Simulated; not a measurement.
Values are calculated unless marked as measured or tabulated.
The fermium ion Fm2+, configuration [Rn] 5f12. Code: a radial shooting solver on a logarithmic mesh with Libxc functionals. Model: scalar-relativistic Kohn-Sham, r2SCAN, spin-polarised, spherical densities, finite nucleus; open shells are filled with parallel spins first (spin-orbit coupling, left out, can overturn this in heavy ions); meta-GGA in the generalised Kohn-Sham scheme; Fermi nuclear charge, rms radius 5.89 fm (estimated from 0.836 A^(1/3) + 0.57 fm).

Normalised radial functions P(r) = r R(r), r in bohr:

```
   r/bohr * 5d down, o 6s down, + 5f up (the largest magnitude, 1.31, reaches the edge; | marks zero, & curves that meet)
 0.001619                             & o
 0.002176                             &  o
 0.002926                             &  o
 0.003903                             &  o
 0.005247                             &  o
 0.006998                             &  o
 0.009409                             & o
  0.01265                             &*
  0.01687                           o +*
  0.02268                          o  + *
  0.03026                         o   +   *
  0.04068                         o   |+     *
  0.05469                             o+        *
  0.07294                             |  +o      *
  0.09807                             |    +o   *
   0.1308                             | &     +
   0.1759                    *  o     |          +
   0.2364             *       o       |          +
   0.3153                   *         |o   +
    0.424                        +    |        * o
   0.5655             +               |       o                *
   0.7603        +            o       |                          *
    1.022        o+                   |                *
    1.363         o    +              |      *
    1.833                  o +        | *
    2.445                        +o   *
    3.287                           +o*
    4.419                            +&
```

5d down: eigenvalue -152.88 eV, 2 radial nodes at r = 0.139, 0.373 bohr, <r> = 0.744 bohr, 90 % of the charge inside 1.08 bohr. 6s down: eigenvalue -75.179 eV, 5 radial nodes at r = 0.0131, 0.0551, 0.142, 0.311, 0.664 bohr, <r> = 1.26 bohr, 90 % of the charge inside 1.80 bohr. 5f up: eigenvalue -20.353 eV, 1 radial node at r = 0.370 bohr, <r> = 1.10 bohr, 90 % of the charge inside 1.77 bohr.

Run time: the run behind this took 0.36 s of wall time on one thread (processor not recorded).
